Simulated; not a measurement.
## Nudged elastic band run: C₃H₁₂NPSi

input.yaml

```yaml
crystal:
  periodic: [false, false, false]
  atoms:
    - { symbol: C, position_ang: [0.759496, -0.604366, 1.659054] }
    - { symbol: C, position_ang: [0.688651, 0.081017, 0.258106] }
    - { symbol: C, position_ang: [1.773151, -0.510596, -0.696859] }
    - { symbol: Si, position_ang: [-1.040733, -0.067902, -0.539461] }
    - { symbol: "N", position_ang: [-0.858991, 0.550608, -2.229138] }
    - { symbol: P, position_ang: [-2.668269, 0.916484, 0.664833] }
    - { symbol: H, position_ang: [0.02239, -0.169309, 2.361427] }
    - { symbol: H, position_ang: [0.556626, -1.689644, 1.578875] }
    - { symbol: H, position_ang: [1.765918, -0.481613, 2.103978] }
    - { symbol: H, position_ang: [0.917593, 1.158545, 0.401525] }
    - { symbol: H, position_ang: [1.697346, -0.053838, -1.702352] }
    - { symbol: H, position_ang: [1.642908, -1.603745, -0.809172] }
    - { symbol: H, position_ang: [2.790874, -0.327569, -0.300125] }
    - { symbol: H, position_ang: [-1.38228, -1.47964, -0.682693] }
    - { symbol: H, position_ang: [-0.773749, 1.611958, -2.171277] }
    - { symbol: H, position_ang: [-1.80995, 0.443541, -2.699356] }
    - { symbol: H, position_ang: [-1.836158, 2.016789, 1.011477] }
    - { symbol: H, position_ang: [-2.28222, 0.220582, 1.843159] }
magnetization:
  spin_polarized: true
basis:
  gaussian: { orbitals: STO-3G }
hamiltonian:
  xc: pbe
neb:
  order_check: false
  images: 1
  f_tol: 0.05
  max_iterations: 60
  climbing: true
  final_atoms:
    - { symbol: C, position_ang: [0.93333025, -0.46147513, 1.74294962] }
    - { symbol: C, position_ang: [0.61734208, -0.11383205, 0.25324951] }
    - { symbol: C, position_ang: [1.69655457, -0.78827931, -0.65613347] }
    - { symbol: Si, position_ang: [-1.20125754, -0.7163423, -0.21968319] }
    - { symbol: "N", position_ang: [-1.12164072, 0.42770103, -1.90978383] }
    - { symbol: P, position_ang: [-2.22084593, 1.1917416, 0.57505816] }
    - { symbol: H, position_ang: [0.23140841, 0.04877879, 2.43079761] }
    - { symbol: H, position_ang: [0.84703714, -1.55104244, 1.92093728] }
    - { symbol: H, position_ang: [1.96119343, -0.15758744, 2.02583738] }
    - { symbol: H, position_ang: [0.74368263, 0.98694302, 0.14447322] }
    - { symbol: H, position_ang: [1.55339083, -0.53918558, -1.72719387] }
    - { symbol: H, position_ang: [1.65281373, -1.89099951, -0.56662094] }
    - { symbol: H, position_ang: [2.72318086, -0.47103125, -0.38143422] }
    - { symbol: H, position_ang: [-0.16605759, 0.68700379, -2.28920263] }
    - { symbol: H, position_ang: [-1.58610511, 1.31989138, -1.5090724] }
    - { symbol: H, position_ang: [-1.69253608, 0.10360128, -2.74130736] }
    - { symbol: H, position_ang: [-1.609524, 1.314298, 1.84533605] }
    - { symbol: H, position_ang: [-3.39936395, 0.62111811, 1.1137941] }
  initial_path:
    images:
      - { positions_ang: [[0.759496, -0.604366, 1.659054], [0.688651, 0.081017, 0.258106], [1.773151, -0.510596, -0.696859], [-1.040733, -0.067902, -0.539461], [-0.858991, 0.550608, -2.229138], [-2.668269, 0.916484, 0.664833], [0.02239, -0.169309, 2.361427], [0.556626, -1.689644, 1.578875], [1.765918, -0.481613, 2.103978], [0.917593, 1.158545, 0.401525], [1.697346, -0.053838, -1.702352], [1.642908, -1.603745, -0.809172], [2.790874, -0.327569, -0.300125], [-1.38228, -1.47964, -0.682693], [-0.773749, 1.611958, -2.171277], [-1.80995, 0.443541, -2.699356], [-1.836158, 2.016789, 1.011477], [-2.28222, 0.220582, 1.843159]] }
      - { positions_ang: [[0.83203988, -0.65139809, 1.68718577], [0.66401637, -0.01727886, 0.26168971], [1.76121181, -0.58825124, -0.62392673], [-0.97385154, -0.20999184, -0.51161813], [-1.1238658, 0.45091601, -2.07745569], [-2.56197149, 0.94258061, 0.61518366], [0.08695482, -0.15263629, 2.36537718], [0.64941594, -1.67287788, 1.66408144], [1.78642433, -0.40862408, 2.13090296], [0.84813332, 1.06806303, 0.36988658], [1.79637237, -0.12719967, -1.58391375], [1.70771751, -1.66319794, -0.72863035], [2.72306211, -0.37641018, -0.16935258], [-1.01811444, -0.80605183, -1.68854642], [-1.06279509, 1.45666983, -1.99007038], [-2.03699073, 0.30444098, -2.43897916], [-1.76505141, 2.10282826, 0.87071859], [-2.35010497, 0.3597212, 1.89946832]] }
      - { positions_ang: [[0.93333025, -0.46147513, 1.74294962], [0.61734208, -0.11383205, 0.25324951], [1.69655457, -0.78827931, -0.65613347], [-1.20125754, -0.7163423, -0.21968319], [-1.12164072, 0.42770103, -1.90978383], [-2.22084593, 1.1917416, 0.57505816], [0.23140841, 0.04877879, 2.43079761], [0.84703714, -1.55104244, 1.92093728], [1.96119343, -0.15758744, 2.02583738], [0.74368263, 0.98694302, 0.14447322], [1.55339083, -0.53918558, -1.72719387], [1.65281373, -1.89099951, -0.56662094], [2.72318086, -0.47103125, -0.38143422], [-0.16605759, 0.68700379, -2.28920263], [-1.58610511, 1.31989138, -1.5090724], [-1.69253608, 0.10360128, -2.74130736], [-1.609524, 1.314298, 1.84533605], [-3.39936395, 0.62111811, 1.1137941]] }
```

Command:

```bash
$ dft run input.yaml --threads 1 --pin off --max-ram 2048MiB --backend cpu --events-out ev --progress --plain --runs-dir out
```

Output, in part (warnings, iteration lines, the closing report on the highest movable image, with atoms numbered from 0):

```
NEB end point (image 0): max|allowed force component| = 1.772e-2 eV/Å (the criterion of neb.relax_end_points is 1.000e-2)
NEB end point (image 2): max|allowed force component| = 5.129e-3 eV/Å (the criterion of neb.relax_end_points is 1.000e-2)
NEB iter   1: max|band force component| = 7.639e0 eV/Å  barrier→ = 5.3868 eV  barrier← = 3.5112 eV  Δτ_max = 0.2000 Å  (77 SCF iters)
NEB iter   2: max|band force component| = 4.161e0 eV/Å  barrier→ = 4.2635 eV  barrier← = 2.3879 eV  Δτ_max = 0.2000 Å  (28 SCF iters)
NEB iter   3: max|band force component| = 1.900e0 eV/Å  barrier→ = 3.8554 eV  barrier← = 1.9798 eV  Δτ_max = 0.2000 Å  (29 SCF iters)
NEB iter   4: max|band force component| = 8.106e-1 eV/Å  barrier→ = 3.5246 eV  barrier← = 1.6490 eV  Δτ_max = 0.2000 Å  (29 SCF iters)
NEB iter   5: max|band force component| = 1.530e0 eV/Å  barrier→ = 2.8251 eV  barrier← = 0.9495 eV  Δτ_max = 0.0999 Å  (32 SCF iters)
NEB iter   6: max|band force component| = 1.404e0 eV/Å  barrier→ = 2.3470 eV  barrier← = 0.4714 eV  Δτ_max = 0.0967 Å  (28 SCF iters)
NEB iter   7: max|band force component| = 8.469e-1 eV/Å  barrier→ = 2.0284 eV  barrier← = 0.1528 eV  Δτ_max = 0.1001 Å  (27 SCF iters)
NEB iter   8: max|band force component| = 6.377e-1 eV/Å  barrier→ = 1.8756 eV  barrier← = 0.0000 eV  Δτ_max = 0.1005 Å  (27 SCF iters)
NEB iter   9: max|band force component| = 6.405e-1 eV/Å  barrier→ = 1.8756 eV  barrier← = 0.0000 eV  Δτ_max = 0.0501 Å  (25 SCF iters)
NEB iter  10: max|band force component| = 1.944e0 eV/Å  barrier→ = 1.6978 eV  barrier← = -0.1778 eV  CI = image 1  Δτ_max = 0.1006 Å  (26 SCF iters)
NEB iter  11: max|band force component| = 1.923e0 eV/Å  barrier→ = 1.5914 eV  barrier← = -0.2842 eV  CI = image 1  Δτ_max = 0.2000 Å  (26 SCF iters)
NEB iter  12: max|band force component| = 1.864e0 eV/Å  barrier→ = 1.4031 eV  barrier← = -0.4725 eV  CI = image 1  Δτ_max = 0.2000 Å  (25 SCF iters)
NEB iter  13: max|band force component| = 1.575e0 eV/Å  barrier→ = 1.2499 eV  barrier← = -0.6257 eV  CI = image 1  Δτ_max = 0.2000 Å  (25 SCF iters)
NEB iter  14: max|band force component| = 1.367e0 eV/Å  barrier→ = 1.2140 eV  barrier← = -0.6616 eV  CI = image 1  Δτ_max = 0.2000 Å  (25 SCF iters)
NEB iter  15: max|band force component| = 1.739e0 eV/Å  barrier→ = 1.3063 eV  barrier← = -0.5693 eV  CI = image 1  Δτ_max = 0.2000 Å  (26 SCF iters)
NEB iter  16: max|band force component| = 2.094e0 eV/Å  barrier→ = 1.3795 eV  barrier← = -0.4961 eV  CI = image 1  Δτ_max = 0.2000 Å  (25 SCF iters)
NEB iter  17: max|band force component| = 2.307e0 eV/Å  barrier→ = 1.6418 eV  barrier← = -0.2338 eV  CI = image 1  Δτ_max = 0.2000 Å  (25 SCF iters)
NEB iter  18: max|band force component| = 3.001e0 eV/Å  barrier→ = 2.0599 eV  barrier← = 0.1843 eV  CI = image 1  Δτ_max = 0.1933 Å  (26 SCF iters)
NEB iter  19: max|band force component| = 3.285e0 eV/Å  barrier→ = 2.2779 eV  barrier← = 0.4023 eV  CI = image 1  Δτ_max = 0.1953 Å  (27 SCF iters)
NEB iter  20: max|band force component| = 3.284e0 eV/Å  barrier→ = 2.3699 eV  barrier← = 0.4943 eV  CI = image 1  Δτ_max = 0.1922 Å  (26 SCF iters)
NEB iter  21: max|band force component| = 3.190e0 eV/Å  barrier→ = 2.7202 eV  barrier← = 0.8446 eV  CI = image 1  Δτ_max = 0.1967 Å  (28 SCF iters)
NEB iter  22: max|band force component| = 2.964e0 eV/Å  barrier→ = 3.0149 eV  barrier← = 1.1393 eV  CI = image 1  Δτ_max = 0.1992 Å  (28 SCF iters)
NEB iter  23: max|band force component| = 2.396e0 eV/Å  barrier→ = 3.3389 eV  barrier← = 1.4633 eV  CI = image 1  Δτ_max = 0.2000 Å  (27 SCF iters)
NEB iter  24: max|band force component| = 1.689e0 eV/Å  barrier→ = 3.3402 eV  barrier← = 1.4646 eV  CI = image 1  Δτ_max = 0.0735 Å  (33 SCF iters)
NEB iter  25: max|band force component| = 1.113e0 eV/Å  barrier→ = 3.2637 eV  barrier← = 1.3881 eV  CI = image 1  Δτ_max = 0.0743 Å  (27 SCF iters)
NEB iter  26: max|band force component| = 7.866e-1 eV/Å  barrier→ = 3.2053 eV  barrier← = 1.3297 eV  CI = image 1  Δτ_max = 0.0686 Å  (28 SCF iters)
NEB iter  27: max|band force component| = 5.066e-1 eV/Å  barrier→ = 3.1956 eV  barrier← = 1.3200 eV  CI = image 1  Δτ_max = 0.0368 Å  (27 SCF iters)
NEB iter  28: max|band force component| = 2.567e-1 eV/Å  barrier→ = 3.1749 eV  barrier← = 1.2993 eV  CI = image 1  Δτ_max = 0.0668 Å  (28 SCF iters)
NEB iter  29: max|band force component| = 1.346e-1 eV/Å  barrier→ = 3.1558 eV  barrier← = 1.2802 eV  CI = image 1  Δτ_max = 0.0793 Å  (28 SCF iters)
NEB iter  30: max|band force component| = 2.820e-1 eV/Å  barrier→ = 3.1461 eV  barrier← = 1.2705 eV  CI = image 1  Δτ_max = 0.0397 Å  (28 SCF iters)
NEB iter  31: max|band force component| = 1.051e-1 eV/Å  barrier→ = 3.1406 eV  barrier← = 1.2650 eV  CI = image 1  Δτ_max = 0.0418 Å  (28 SCF iters)
NEB iter  32: max|band force component| = 8.200e-2 eV/Å  barrier→ = 3.1380 eV  barrier← = 1.2624 eV  CI = image 1  Δτ_max = 0.0434 Å  (28 SCF iters)
NEB iter  33: max|band force component| = 1.193e-1 eV/Å  barrier→ = 3.1372 eV  barrier← = 1.2616 eV  CI = image 1  Δτ_max = 0.0217 Å  (29 SCF iters)
NEB iter  34: max|band force component| = 4.170e-2 eV/Å  barrier→ = 3.1356 eV  barrier← = 1.2600 eV  CI = image 1  Δτ_max = 0.0000 Å  (51 SCF iters)
Total energy: -21690.68030743 eV, -797.1177988269 hartree
Atom 0 at     0.907725    -0.345048     1.721937 Å, force     0.006138    -0.005166     0.005427 eV/Å
Atom 1 at     0.656373     0.078117     0.239914 Å, force    -0.014800    -0.007650    -0.029494 eV/Å
Atom 2 at     1.728437    -0.593766    -0.676863 Å, force     0.007175     0.007900     0.002004 eV/Å
Atom 3 at    -1.146339    -0.342734    -0.336936 Å, force    -0.000770     0.023412     0.030013 eV/Å
Atom 4 at    -1.095187     0.466033    -2.085769 Å, force    -0.041252    -0.021119     0.021490 eV/Å
Atom 5 at    -2.515335     1.044388     0.825434 Å, force     0.002160    -0.011577    -0.014359 eV/Å
Atom 6 at     0.191215     0.146696     2.407988 Å, force    -0.000747    -0.001128     0.002072 eV/Å
Atom 7 at     0.801209    -1.439998     1.845358 Å, force     0.002004     0.000787    -0.002956 eV/Å
Atom 8 at     1.929815    -0.067820     2.046449 Å, force     0.003118    -0.001877    -0.000954 eV/Å
Atom 9 at     0.807873     1.178943     0.177372 Å, force    -0.003130     0.000135     0.002855 eV/Å
Atom 10 at     1.614365    -0.284174    -1.733464 Å, force     0.004111    -0.001815     0.000260 eV/Å
Atom 11 at     1.647631    -1.697049    -0.636656 Å, force    -0.003901     0.003141    -0.005042 eV/Å
Atom 12 at     2.753158    -0.319946    -0.355231 Å, force    -0.002793    -0.002955    -0.007235 eV/Å
Atom 13 at    -1.241950    -0.878549    -1.862240 Å, force     0.030971    -0.014933     0.034574 eV/Å
Atom 14 at    -0.266831     0.983261    -2.497252 Å, force     0.009826     0.010515     0.002979 eV/Å
Atom 15 at    -1.983633     0.916298    -2.433940 Å, force     0.005940     0.022883    -0.023552 eV/Å
Atom 16 at    -1.632580     1.189101     1.930160 Å, force     0.005532    -0.014468    -0.002845 eV/Å
Atom 17 at    -3.193343    -0.022449     1.475741 Å, force    -0.009582     0.013915    -0.015237 eV/Å
Dipole moment:     0.013457     0.058890    -0.300316 e Å
```

The run converged. Neighbouring images differ by up to 3.1 eV, so the band resolves the path poorly. The order of the stationary point at the top wasn't checked. So few images can step over the top or miss a turn of the path. The orbitals stay closed-shell, which can raise the energy where a bond breaks towards radicals; this wasn't checked here. Limits of this set-up: minimal basis.

Final band (atoms are numbered from 1 in the order of the input):

```json
{"image": "0", "path coordinate (Å)": "0.00", "energy (eV)": "0.00", "Si4–H14 (Å)": "1.46", "N5–H14 (Å)": "2.61"}
{"image": "1", "path coordinate (Å)": "2.55", "energy (eV)": "3.14", "Si4–H14 (Å)": "1.62", "N5–H14 (Å)": "1.37"}
{"image": "2", "path coordinate (Å)": "5.47", "energy (eV)": "1.88", "Si4–H14 (Å)": "2.71", "N5–H14 (Å)": "1.06"}
```

The run took 3.7 min on 1 thread of Arm Neoverse V2, on a shared host, peak memory 0.14 GiB.
